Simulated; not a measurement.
The numbers below are computed, except where a source is named.
The radium ion Ra3+, 85 electrons, occupied as [Hg] 6p5.

Level of theory: scalar-relativistic Kohn-Sham, Slater X-alpha with alpha = 0.79, spin-polarised, spherical densities, finite nucleus; open shells are filled with parallel spins first (spin-orbit coupling, left out, can overturn this in heavy ions); Fermi nuclear charge, rms radius 5.7211 fm (a radial shooting solver on a logarithmic mesh with Libxc functionals).

Energy parts (hartree):
part                   energy
total             -25016.3937
kinetic            28888.6913
electron-nucleus  -62772.6724
Hartree             9359.0798
exchange            -491.4923

Orbitals (lengths in bohr, moments of r in powers of bohr; <r^-3> diverges for s and p1/2):
orbital  occ.  eigenvalue (hartree)   <1/r>  <r^-3>
1s up       1             -3830.957   113.5       -
1s down     1             -3830.956   113.5       -
2s up       1             -705.9507   26.73       -
2s down     1             -705.9499   26.73       -
2p up       3             -595.8109   22.85   39520
2p down     3             -595.8098   22.85   39520
3s up       1             -176.1250   9.892       -
3s down     1             -176.1240   9.892       -
3p up       3             -145.1436   8.787    9432
3p down     3             -145.1425   8.787    9432
3d up       5             -116.2994   8.196    1090
3d down     5             -116.2984   8.196    1090
4s up       1             -44.03474   4.303       -
4s down     1             -44.03317   4.303       -
4p up       3             -33.87389   3.826    2424
4p down     3             -33.87219   3.826    2424
4d up       5             -22.98992   3.455   252.9
4d down     5             -22.98806   3.456   252.9
4f up       7             -11.21052   3.103   55.09
4f down     7             -11.20857   3.103   55.10
5s up       1              -9.94726   1.903       -
5s down     1              -9.94299   1.903       -
5p up       3              -6.88926   1.645   537.1
5p down     3              -6.88427   1.646   537.5
5d up       5              -3.53674   1.336   43.47
5d down     5              -3.52765   1.338   43.64
6s up       1              -2.20533  0.8006       -
6s down     1              -2.17171  0.8039       -
6p up       3              -1.48175  0.6518   87.22
6p down     2              -1.44409  0.6519   87.47

The highest occupied level is 6p down at -39.296 eV. For comparison, the ionisation energy in NIST's Atomic Spectra Database is 41 eV (theoretical). In exact Kohn-Sham theory the highest level is minus the ionisation energy, but local and semilocal functionals leave it too shallow, through self-interaction and a potential that decays too fast; potentials with the right tail come closer. The electron density at the nucleus is 4.837e+06 e/bohr^3 (large components only). Summed over all electrons, <r^2> = 50.19 bohr^2, which gives a Langevin (diamagnetic) susceptibility term of -39.7 x 10^-6 cm^3/mol. The spin density at the nucleus is -11.39 e/bohr^3 (1s -0.99, 2s 0.28, 3s 0.21, 4s -0.08, 5s -0.36, 6s -10.44).

Time and hardware: the calculation behind this took 0.36 s (wall time) on one thread (processor not recorded).
